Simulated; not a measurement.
The neptunium ion Np+, 92 electrons, occupied as [Rn] 5f5 7f1 (not the ground configuration). All-electron calculation, Dirac Kohn-Sham, PBEsol, spin-unpolarised, spherical densities, finite nucleus; open shells fill j = l - 1/2 first; Fermi nuclear charge, rms radius 5.7436 fm. Program: a radial shooting solver on a logarithmic mesh with Libxc functionals.

Normalised radial functions P(r) = r R(r) (large component), r in bohr:

r,6p3/2,7f7/2
0.002728,0.0074,0.0000
0.0047,0.0187,0.0000
0.008097,0.0440,0.0000
0.01395,0.0911,0.0000
0.02384,0.1465,0.0002
0.04108,0.1311,0.0015
0.07077,-0.0670,0.0069
0.1219,-0.2059,0.0230
0.2084,0.1722,0.0425
0.3591,0.1280,0.0215
0.6186,-0.4506,-0.0518
1.066,0.3610,-0.0828
1.822,0.8415,-0.0262
3.138,0.2962,0.0944
5.407,0.0198,0.2182
9.316,0.0001,0.0445
15.92,0.0000,-0.3111
27.43,0.0000,-0.0565
47.26,0.0000,-0.0002

6p3/2: eigenvalue -30.264 eV, 4 radial nodes at r = 0.0615, 0.172, 0.396, 0.898 bohr, <r> = 1.87 bohr, 90 % of the charge inside 2.71 bohr. 7f7/2 (empty): eigenvalue -1.750 eV, 3 radial nodes at r = 0.430, 2.10, 9.89 bohr, <r> = 15.2 bohr, 90 % of the charge inside 21.4 bohr.

Cost: the run behind this took 0.24 s on one thread (processor not recorded).
